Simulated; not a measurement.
# Reading a saddle point

A first-order saddle point of AlSiH8O4, doublet, PBE0-D4/def2-TZVP, with one imaginary mode of 784i cm⁻¹:

| atom | x (Å) | y (Å) | z (Å) |
| --- | --- | --- | --- |
| Al1 | -1.4208 | -0.1209 | 0.4823 |
| O2 | 0.2308 | -0.6315 | -0.2005 |
| Si3 | 0.5903 | -0.9602 | -1.7867 |
| O4 | -2.0808 | 1.0069 | -0.6442 |
| H5 | 0.6129 | 0.6889 | 1.8380 |
| O6 | -0.7106 | 0.8059 | 1.8815 |
| H7 | 1.0889 | -0.2148 | 0.5870 |
| O8 | 1.6025 | 0.3517 | 1.4764 |
| H9 | -0.5798 | -1.6205 | -2.4140 |
| H10 | 0.9334 | 0.2801 | -2.5237 |
| H11 | 1.7590 | -1.8778 | -1.8097 |
| H12 | -2.9487 | 0.8694 | -1.0201 |
| H13 | -1.0687 | 1.6845 | 2.0267 |
| H14 | 1.9916 | -0.2616 | 2.1070 |

Program: an electronic-structure code. Basis: def2-TZVPP and def2-QZVPP. Cores are frozen in the correlated methods; orbitals are unrestricted. Extrapolation: Hartree–Fock as exp(−7.88 √X), correlation as X^−2.97.

Q: Which contacts change along the imaginary mode, and what lies on either side? (Judge from chemistry; the calculation decides.)

A: Computed: The step is AlSiH₄O₂ ([OH][Al][O][SiH3]) + H₂O + H₂O → AlH₂O₂ ([OH][Al][OH]) + SiH₄O ([OH][SiH3]) + H₂O (still joined by a long Al–O bond), with the molecules in contact on both sides. Shortening one way: Al1–O6, O2–H7, H5–O8; lengthening the same way: Al1–O2, H5–O6, H7–O8.
| pair | one side (Å) | saddle (Å) | other side (Å) |
| --- | --- | --- | --- |
| Al1–O6 | 1.93 | 1.82 | 1.77 |
| O2–H7 | 1.79 | 1.24 | 1.02 |
| H5–O8 | 1.58 | 1.11 | 0.99 |
| Al1–O2 | 1.77 | 1.86 | 1.91 |
| H5–O6 | 1.01 | 1.33 | 1.69 |
| H7–O8 | 0.98 | 1.17 | 1.54 |

Q: Which side is lower, and how far does the saddle lie above each? (To be estimated.)

A: Computed: The side with Al1–O2, H5–O6, H7–O8 short is lower by 17.3 kJ/mol; the saddle lies 43.1 kJ/mol above it and 25.9 kJ/mol above the other (CCSD(T) at an estimated basis limit (MP2 extrapolated from triple and quadruple zeta, plus CCSD(T) − MP2 in triple zeta); electronic energies).

The T1 diagnostic stays at or below 0.014. ⟨S²⟩ of the unrestricted Hartree–Fock references: 0.75 (a pure state has 0.75).

Labels in which every atom is bracketed show which atoms are joined, not bond orders.

For scale, one of the runs: CCSD(T)/def2-TZVPP, 320 basis functions, launched by `dft run in.yaml --threads 4 --pin off --events-out ev --progress --plain --max-ram 46080MiB --backend cuda --devices 0, --max-vram 37GiB`. Hardware: 4 CPU threads of an AMD EPYC 7R13 and a share of one NVIDIA H100, shared host. Wall time 30 s; peak host memory 0.89 GiB.
